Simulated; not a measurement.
## Nudged elastic band run: BF$_{3}$H$_{2}$

Input:

```yaml
crystal:
  periodic: [false, false, false]
  atoms:
    - { symbol: B, position_ang: [-0.003855, 0.333185, -0.041076] }
    - { symbol: H, position_ang: [-0.006054, 0.700898, 1.116442] }
    - { symbol: F, position_ang: [1.139402, 0.233469, -0.718472] }
    - { symbol: F, position_ang: [-1.148951, 0.175887, -0.704252] }
    - { symbol: F, position_ang: [0.06136, -2.012467, 0.829636] }
    - { symbol: H, position_ang: [0.063997, -1.833572, 1.748122] }
basis:
  gaussian: { orbitals: def2-SVP }
hamiltonian:
  xc: revpbe
neb:
  order_check: false
  images: 7
  f_tol: 0.05
  max_iterations: 60
  optimiser: lbfgs
  climbing: true
  final_atoms:
    - { symbol: B, position_ang: [0.01366858, -0.48445889, -0.6607222] }
    - { symbol: H, position_ang: [0.01414503, 0.14944369, 2.48333985] }
    - { symbol: F, position_ang: [1.14707933, 0.18439296, -0.84400257] }
    - { symbol: F, position_ang: [-1.1536544, 0.12860615, -0.82526279] }
    - { symbol: F, position_ang: [0.0476154, -1.7693074, -0.3209605] }
    - { symbol: H, position_ang: [0.03704506, -0.6112765, 2.39800821] }
  initial_path:
    images:
      - { positions_ang: [[-0.003855, 0.333185, -0.041076], [-0.006054, 0.700898, 1.116442], [1.139402, 0.233469, -0.718472], [-1.148951, 0.175887, -0.704252], [0.06136, -2.012467, 0.829636], [0.063997, -1.833572, 1.748122]] }
      - { positions_ang: [[-0.0031697, 0.25179681, -0.02869439], [-0.00413826, 0.51956524, 1.22436004], [1.13975569, 0.18078157, -0.70220373], [-1.14805779, 0.13692267, -0.690542], [0.06332997, -1.89397269, 0.74398645], [0.05817909, -1.5976936, 1.68349363]] }
      - { positions_ang: [[-0.0024844, 0.17040861, -0.01631279], [-0.00222253, 0.33823248, 1.33227808], [1.14010939, 0.12809414, -0.68593546], [-1.14716458, 0.09795835, -0.676832], [0.06529994, -1.77547838, 0.65833691], [0.05236118, -1.3618152, 1.61886526]] }
      - { positions_ang: [[-0.0017991, 0.08902042, -0.00393118], [-0.00030679, 0.15689973, 1.44019612], [1.14046308, 0.07540671, -0.66966718], [-1.14627137, 0.05899402, -0.663122], [0.06726992, -1.65698407, 0.57268736], [0.04654327, -1.1259368, 1.55423689]] }
      - { positions_ang: [[-0.0011138, 0.00763223, 0.00845043], [0.00160895, -0.02443303, 1.54811416], [1.14081677, 0.02271928, -0.65339891], [-1.14537817, 0.02002969, -0.64941201], [0.06923989, -1.53848976, 0.48703781], [0.04072536, -0.8900584, 1.48960852]] }
      - { positions_ang: [[0.00258179, -0.11539055, -0.15884273], [0.00474297, 0.01903615, 1.78192058], [1.14238241, 0.0631377, -0.70104983], [-1.14744722, 0.04717381, -0.6933747], [0.06383376, -1.59619417, 0.28503823], [0.03980529, -0.82036293, 1.71670844]] }
      - { positions_ang: [[0.00627739, -0.23841333, -0.32613589], [0.00787699, 0.06250533, 2.01572701], [1.14394805, 0.10355612, -0.74870074], [-1.14951628, 0.07431792, -0.7373374], [0.05842764, -1.65389858, 0.08303865], [0.03888521, -0.75066745, 1.94380836]] }
      - { positions_ang: [[0.00997298, -0.36143611, -0.49342904], [0.01101101, 0.10597451, 2.24953343], [1.14551369, 0.14397454, -0.79635166], [-1.15158534, 0.10146204, -0.78130009], [0.05302152, -1.71160299, -0.11896093], [0.03796514, -0.68097198, 2.17090829]] }
      - { positions_ang: [[0.01366858, -0.48445889, -0.6607222], [0.01414503, 0.14944369, 2.48333985], [1.14707933, 0.18439296, -0.84400257], [-1.1536544, 0.12860615, -0.82526279], [0.0476154, -1.7693074, -0.3209605], [0.03704506, -0.6112765, 2.39800821]] }
```

Command:

```bash
$ dft run input.yaml --threads 1 --pin off --max-ram 2048MiB --backend cpu --events-out ev --progress --plain --runs-dir out
```

Output, in part (warnings, iteration lines, the closing report on the highest movable image, with atoms numbered from 0):

```
NEB end point (image 0): max|allowed force component| = 1.961e-2 eV/Å (the criterion of neb.relax_end_points is 1.000e-2)
NEB end point (image 8): max|allowed force component| = 1.338e-2 eV/Å (the criterion of neb.relax_end_points is 1.000e-2)
NEB iter   1: max|band force component| = 6.806e0 eV/Å  barrier→ = 1.9183 eV  barrier← = 3.1930 eV  Δτ_max = 0.1002 Å  (215 SCF iters)
NEB iter   2: max|band force component| = 3.294e0 eV/Å  barrier→ = 1.3800 eV  barrier← = 2.6548 eV  Δτ_max = 0.0887 Å  (193 SCF iters)
NEB iter   3: max|band force component| = 2.307e0 eV/Å  barrier→ = 0.9481 eV  barrier← = 2.2229 eV  Δτ_max = 0.0952 Å  (191 SCF iters)
NEB iter   4: max|band force component| = 1.751e0 eV/Å  barrier→ = 0.6656 eV  barrier← = 1.9404 eV  Δτ_max = 0.0904 Å  (188 SCF iters)
NEB iter   5: max|band force component| = 2.911e0 eV/Å  barrier→ = 0.4451 eV  barrier← = 1.7199 eV  Δτ_max = 0.0474 Å  (183 SCF iters)
NEB iter   6: max|band force component| = 1.508e0 eV/Å  barrier→ = 0.4228 eV  barrier← = 1.6976 eV  Δτ_max = 0.0117 Å  (184 SCF iters)
NEB iter   7: max|band force component| = 8.630e-1 eV/Å  barrier→ = 0.4238 eV  barrier← = 1.6986 eV  Δτ_max = 0.0469 Å  (186 SCF iters)
NEB iter   8: max|band force component| = 7.791e-1 eV/Å  barrier→ = 0.4319 eV  barrier← = 1.7067 eV  Δτ_max = 0.0289 Å  (182 SCF iters)
NEB iter   9: max|band force component| = 6.694e-1 eV/Å  barrier→ = 0.4387 eV  barrier← = 1.7134 eV  Δτ_max = 0.0619 Å  (182 SCF iters)
NEB iter  10: max|band force component| = 5.216e-1 eV/Å  barrier→ = 0.4628 eV  barrier← = 1.7375 eV  Δτ_max = 0.0457 Å  (185 SCF iters)
NEB iter  11: max|band force component| = 5.387e-1 eV/Å  barrier→ = 0.4821 eV  barrier← = 1.7569 eV  Δτ_max = 0.0082 Å  (183 SCF iters)
NEB iter  12: max|band force component| = 7.435e-1 eV/Å  barrier→ = 0.4813 eV  barrier← = 1.7561 eV  CI = image 3  Δτ_max = 0.0106 Å  (185 SCF iters)
NEB iter  13: max|band force component| = 7.269e-1 eV/Å  barrier→ = 0.4980 eV  barrier← = 1.7728 eV  CI = image 3  Δτ_max = 0.1030 Å  (177 SCF iters)
NEB iter  14: max|band force component| = 9.541e-1 eV/Å  barrier→ = 0.6064 eV  barrier← = 1.8812 eV  CI = image 3  Δτ_max = 0.0146 Å  (189 SCF iters)
NEB iter  15: max|band force component| = 5.486e-1 eV/Å  barrier→ = 0.6019 eV  barrier← = 1.8766 eV  CI = image 3  Δτ_max = 0.0088 Å  (185 SCF iters)
NEB iter  16: max|band force component| = 5.231e-1 eV/Å  barrier→ = 0.5999 eV  barrier← = 1.8747 eV  CI = image 3  Δτ_max = 0.0476 Å  (187 SCF iters)
NEB iter  17: max|band force component| = 8.468e-1 eV/Å  barrier→ = 0.5993 eV  barrier← = 1.8741 eV  CI = image 3  Δτ_max = 0.0134 Å  (183 SCF iters)
NEB iter  18: max|band force component| = 5.636e-1 eV/Å  barrier→ = 0.5982 eV  barrier← = 1.8730 eV  CI = image 3  Δτ_max = 0.0039 Å  (185 SCF iters)
NEB iter  19: max|band force component| = 2.629e-1 eV/Å  barrier→ = 0.5980 eV  barrier← = 1.8728 eV  CI = image 3  Δτ_max = 0.0090 Å  (142 SCF iters)
NEB iter  20: max|band force component| = 2.441e-1 eV/Å  barrier→ = 0.5979 eV  barrier← = 1.8727 eV  CI = image 3  Δτ_max = 0.0073 Å  (181 SCF iters)
NEB iter  21: max|band force component| = 2.153e-1 eV/Å  barrier→ = 0.5980 eV  barrier← = 1.8728 eV  CI = image 3  Δτ_max = 0.0171 Å  (180 SCF iters)
NEB iter  22: max|band force component| = 2.500e-1 eV/Å  barrier→ = 0.5979 eV  barrier← = 1.8727 eV  CI = image 3  Δτ_max = 0.0039 Å  (187 SCF iters)
NEB iter  23: max|band force component| = 1.477e-1 eV/Å  barrier→ = 0.5978 eV  barrier← = 1.8726 eV  CI = image 3  Δτ_max = 0.0018 Å  (153 SCF iters)
NEB iter  24: max|band force component| = 1.170e-1 eV/Å  barrier→ = 0.5978 eV  barrier← = 1.8726 eV  CI = image 3  Δτ_max = 0.0142 Å  (130 SCF iters)
NEB iter  25: max|band force component| = 9.385e-2 eV/Å  barrier→ = 0.5978 eV  barrier← = 1.8726 eV  CI = image 3  Δτ_max = 0.0060 Å  (185 SCF iters)
NEB iter  26: max|band force component| = 1.686e-1 eV/Å  barrier→ = 0.5978 eV  barrier← = 1.8726 eV  CI = image 3  Δτ_max = 0.0029 Å  (167 SCF iters)
NEB iter  27: max|band force component| = 1.081e-1 eV/Å  barrier→ = 0.5978 eV  barrier← = 1.8726 eV  CI = image 3  Δτ_max = 0.0007 Å  (144 SCF iters)
NEB iter  28: max|band force component| = 5.788e-2 eV/Å  barrier→ = 0.5978 eV  barrier← = 1.8726 eV  CI = image 3  Δτ_max = 0.0051 Å  (119 SCF iters)
NEB iter  29: max|band force component| = 9.285e-2 eV/Å  barrier→ = 0.5978 eV  barrier← = 1.8726 eV  CI = image 3  Δτ_max = 0.0016 Å  (166 SCF iters)
NEB iter  30: max|band force component| = 6.225e-2 eV/Å  barrier→ = 0.5978 eV  barrier← = 1.8726 eV  CI = image 3  Δτ_max = 0.0011 Å  (124 SCF iters)
NEB iter  31: max|band force component| = 6.866e-2 eV/Å  barrier→ = 0.5978 eV  barrier← = 1.8726 eV  CI = image 3  Δτ_max = 0.0010 Å  (120 SCF iters)
NEB iter  32: max|band force component| = 5.865e-2 eV/Å  barrier→ = 0.5978 eV  barrier← = 1.8726 eV  CI = image 3  Δτ_max = 0.0021 Å  (116 SCF iters)
NEB iter  33: max|band force component| = 7.890e-2 eV/Å  barrier→ = 0.5978 eV  barrier← = 1.8726 eV  CI = image 3  Δτ_max = 0.0014 Å  (124 SCF iters)
NEB iter  34: max|band force component| = 5.648e-2 eV/Å  barrier→ = 0.5978 eV  barrier← = 1.8726 eV  CI = image 3  Δτ_max = 0.0010 Å  (119 SCF iters)
NEB iter  35: max|band force component| = 6.223e-2 eV/Å  barrier→ = 0.5978 eV  barrier← = 1.8726 eV  CI = image 3  Δτ_max = 0.0009 Å  (116 SCF iters)
NEB iter  36: max|band force component| = 5.538e-2 eV/Å  barrier→ = 0.5978 eV  barrier← = 1.8726 eV  CI = image 3  Δτ_max = 0.0020 Å  (117 SCF iters)
NEB iter  37: max|band force component| = 7.349e-2 eV/Å  barrier→ = 0.5978 eV  barrier← = 1.8726 eV  CI = image 3  Δτ_max = 0.0013 Å  (120 SCF iters)
NEB iter  38: max|band force component| = 5.400e-2 eV/Å  barrier→ = 0.5978 eV  barrier← = 1.8726 eV  CI = image 3  Δτ_max = 0.0010 Å  (121 SCF iters)
NEB iter  39: max|band force component| = 5.743e-2 eV/Å  barrier→ = 0.5978 eV  barrier← = 1.8726 eV  CI = image 3  Δτ_max = 0.0008 Å  (114 SCF iters)
NEB iter  40: max|band force component| = 5.304e-2 eV/Å  barrier→ = 0.5978 eV  barrier← = 1.8726 eV  CI = image 3  Δτ_max = 0.0020 Å  (115 SCF iters)
NEB iter  41: max|band force component| = 6.904e-2 eV/Å  barrier→ = 0.5978 eV  barrier← = 1.8726 eV  CI = image 3  Δτ_max = 0.0012 Å  (118 SCF iters)
NEB iter  42: max|band force component| = 5.175e-2 eV/Å  barrier→ = 0.5978 eV  barrier← = 1.8726 eV  CI = image 3  Δτ_max = 0.0009 Å  (118 SCF iters)
NEB iter  43: max|band force component| = 5.328e-2 eV/Å  barrier→ = 0.5978 eV  barrier← = 1.8726 eV  CI = image 3  Δτ_max = 0.0008 Å  (114 SCF iters)
NEB iter  44: max|band force component| = 5.086e-2 eV/Å  barrier→ = 0.5978 eV  barrier← = 1.8726 eV  CI = image 3  Δτ_max = 0.0019 Å  (116 SCF iters)
NEB iter  45: max|band force component| = 6.511e-2 eV/Å  barrier→ = 0.5978 eV  barrier← = 1.8726 eV  CI = image 3  Δτ_max = 0.0011 Å  (116 SCF iters)
NEB iter  46: max|band force component| = 4.963e-2 eV/Å  barrier→ = 0.5978 eV  barrier← = 1.8726 eV  CI = image 3  Δτ_max = 0.0000 Å  (285 SCF iters)
Total energy: -8851.83970697 eV, -325.2991092388 hartree
Atom 0 at     0.010439    -0.171135     0.052891 Å, force    -0.000038     0.000037    -0.000029 eV/Å
Atom 1 at     0.009802     0.195202     1.356566 Å, force    -0.000016     0.000029    -0.000006 eV/Å
Atom 2 at     1.164181     0.130575    -0.557888 Å, force    -0.000004    -0.000020     0.000011 eV/Å
Atom 3 at    -1.163255     0.076788    -0.543916 Å, force     0.000035    -0.000003     0.000021 eV/Å
Atom 4 at     0.049729    -1.738600     0.564814 Å, force     0.000005    -0.000013    -0.000002 eV/Å
Atom 5 at     0.035002    -0.895430     1.357933 Å, force     0.000018    -0.000030     0.000006 eV/Å
Dipole moment:     0.002245     0.006057     0.397194 e Å
```

It converged. Another band between the same ends (7 images) ends at a top of the same energy, where a vibrational analysis finds 1 clearly imaginary mode. The orbitals stay closed-shell, which can raise the energy where a bond breaks towards radicals; this wasn't checked here.

Final band (atoms are numbered from 1 in the order of the input):

```
image  path coordinate (Å)  energy (eV)  B1–H2 (Å)  F5–H6 (Å)  B1–F5 (Å)
    0                 0.00         0.00       1.21       0.94       2.50
    1                 0.46         0.03       1.22       0.94       2.30
    2                 0.92         0.18       1.24       0.96       2.02
    3                 1.38         0.60       1.35       1.16       1.65
    4                 1.82        -0.28       1.62       1.57       1.42
    5                 2.26        -1.00       2.01       2.02       1.34
    6                 2.70        -1.20       2.42       2.39       1.33
    7                 3.14        -1.26       2.82       2.59       1.33
    8                 3.58        -1.27       3.21       2.96       1.33
```

Run time: 5.2 min on 1 thread of Arm Neoverse V2 (shared host), peak memory 0.11 GiB.
